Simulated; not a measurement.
Program: an electronic-structure code. Geometries: PBE0-D4/def2-TZVP. ΔE: electronic, gas phase. CCSD(T)/CBS adds triple-zeta CCSD(T) − MP2 to the extrapolated MP2 energy (def2 sets, frozen cores). DFT in def2-TZVPP. B3LYP here is the variant with VWN-RPA as its local correlation; programs differ in this. Scalar relativity is left out up to krypton.

Reaction (formal exchange of groups at a Zn–Si bond): `C[SiH](F)[ZnH]` + `BC[SiH3]` → `B[CH]([SiH3])[ZnH]` + `C[SiH2]F`

`C[SiH](F)[ZnH]`:

```xyz
9

C    -0.325    1.131    0.741
Si   -0.135   -0.662    0.252
F    -1.620   -1.306    0.180
Zn    0.946   -1.034   -1.858
H     0.661    1.587    0.876
H    -0.859    1.704   -0.021
H    -0.870    1.218    1.684
H     0.554   -1.367    1.376
H     1.648   -1.270   -3.230
```

`BC[SiH3]`:

Cartesian coordinates in Å:
```
B 0.515 0.652 -1.283
C 0.598 0.523 0.241
Si -0.708 -0.758 0.741
H 1.143 -0.079 -1.994
H -0.235 1.438 -1.788
H 0.324 1.423 0.798
H 1.538 0.109 0.620
H -0.413 -2.080 0.132
H -0.697 -0.899 2.220
H -2.065 -0.329 0.313
```

`B[CH]([SiH3])[ZnH]`:

```xyz
11

B    -1.476    0.578   -0.327
C    -0.458   -0.357    0.281
Si    1.109    0.371    0.986
Zn    0.127   -1.173   -1.430
H    -1.122    1.591   -0.872
H    -2.646    0.309   -0.344
H    -0.854   -1.197    0.861
H     2.181   -0.653    1.164
H     0.871    0.986    2.319
H     1.632    1.415    0.062
H     0.635   -1.871   -2.701
```

`C[SiH2]F`:

```xyz
8

C    -0.807   -0.532   -0.186
Si    0.732    0.449    0.133
F     0.477    1.454    1.358
H    -1.644    0.123   -0.441
H    -0.647   -1.219   -1.022
H    -1.085   -1.123    0.690
H     1.869   -0.427    0.512
H     1.106    1.274   -1.043
```

```
             level  ΔE (kJ/mol)  difference from CCSD(T)/CBS
            PBE-D4        -17.7                         15.9
         r2SCAN-D4        -27.3                          6.3
           PBE0-D4        -21.4                         12.2
           ωB97X-V        -24.4                          9.2
           ωB97M-V        -26.4                          7.2
               PBE        -15.2                         18.4
            r2SCAN        -26.7                          6.9
              PBE0        -19.3                         14.3
             B3LYP        -17.1                         16.5
     HF/def2-TZVPP        -21.4                         12.2
SCS-MP2/def2-TZVPP        -41.6                         -8.0
   CCSD/def2-TZVPP        -34.1                         -0.5
CCSD(T)/def2-TZVPP        -37.4                         -3.8
SCS-MP2/def2-QZVPP        -39.7                         -6.1
      HF/CBS(def2)        -22.4                         11.2
    CCSD/CBS(def2)        -30.3                          3.3
       CCSD(T)/CBS        -33.6                            0
```

Largest T1 diagnostic among the species: 0.014.

In def2-TZVPP, CCSD(T) changes the Hartree–Fock value by −16.1 kJ/mol (the triples alone add −3.4 kJ/mol) and MP2 changes it by −24.9 kJ/mol. From PBE to PBE0 (25 % exact exchange), in def2-TZVPP and without D4, ΔE moves by −4.1 kJ/mol. The D4 term adds −4.2 kJ/mol with B3LYP and −2.1 kJ/mol with PBE0; it sums over pairs of atoms, weighted by their polarisabilities, and B3LYP, whose exchange is more repulsive, gets the larger term.

CCSD(T)/CBS has its own doubt, a few kJ/mol, so smaller differences from it don't rank the levels.

Wall-clock times of runs on species here (8 to 11 atoms): PBE-D4/def2-TZVPP single point (4 runs), 1.8 to 2.7 s each on 2 to 4 threads; r2SCAN-D4/def2-TZVPP single point (4 runs), 3.3 to 5.5 s each on 2 to 4 threads; B97M-V/def2-TZVPP single point (2 runs), 5 to 11 s each on 2 threads; wB97M-V/def2-TZVPP single point (4 runs), 7 to 12 s each on 2 to 4 threads; PBE0-D4/def2-TZVP relaxation (4 runs), 10 to 39 s each on 2 to 4 threads; PBE0-D4/def2-TZVP vibrational analysis (2 runs), 59 to 96 s each on 2 threads. They ran on various AMD EPYC and Arm Neoverse processors. The hosts were shared, so the times are rough. The program was a development build.
